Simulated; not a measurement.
Results of a calculation; reference values are marked as such.
Isoelectronic series with 83 electrons, each ion in its NIST ground configuration. Code: a radial shooting solver on a logarithmic mesh with Libxc functionals. Model: scalar-relativistic Kohn-Sham, PBE, spin-polarised, spherical densities, finite nucleus; open shells are filled with parallel spins first (spin-orbit coupling, left out, can overturn this in heavy ions); Fermi nuclear charge, rms radius of each element as measured or else 0.836 A^(1/3) + 0.57 fm. Total energies (hartree) and mean radii <r> (bohr) (* marks an orbital that is empty in some or all of the ions):

\begin{tabular}{lrrrrr}
ion & configuration & E (hartree) & 6p down* & 6p up & 6s down \\ \hline
Bi & [Hg] 6p3 & -21524.3191 & 3.073 & 3.016 & 2.158 \\
Po+ & [Hg] 6p3 & -22185.1618 & 2.630 & 2.604 & 2.004 \\
At2+ & [Hg] 6p3 & -22858.9295 & 2.359 & 2.343 & 1.875 \\
Rn3+ & [Hg] 6p3 & -23545.1824 & 2.163 & 2.153 & 1.767 \\
Fr4+ & [Hg] 6p3 & -24244.8072 & 2.011 & 2.004 & 1.673 \\
Ra5+ & [Hg] 6p3 & -24957.5423 & 1.887 & 1.882 & 1.592 \\
Ac6+ & [Hg] 6p3 & -25683.8477 & 1.782 & 1.779 & 1.520 \\
Th7+ & [Hg] 6p3 & -26423.0735 & 1.693 & 1.690 & 1.455 \\
Pa8+ & [Hg] 6p3 & -27176.6765 & 1.614 & 1.612 & 1.397 \\
U9+ & [Hg] 6p3 & -27943.1180 & 1.544 & 1.542 & 1.344 \\
Np10+ & [Hg] 5f1 6p2 & -28724.4909 & 1.494 & 1.490 & 1.305 \\
Pu11+ & [Hg] 5f1 6p2 & -29519.1963 & 1.437 & 1.433 & 1.260 \\
Am12+ & [Hg] 5f1 6p2 & -30329.0075 & 1.384 & 1.381 & 1.218 \\
Cm13+ & [Hg] 5f1 6p2 & -31154.0941 & 1.337 & 1.334 & 1.179 \\
\end{tabular}

Time and hardware: 14 timed runs behind this needed 0.3 to 0.37 s of wall time each (median 0.32 s), on one thread (processor not recorded).
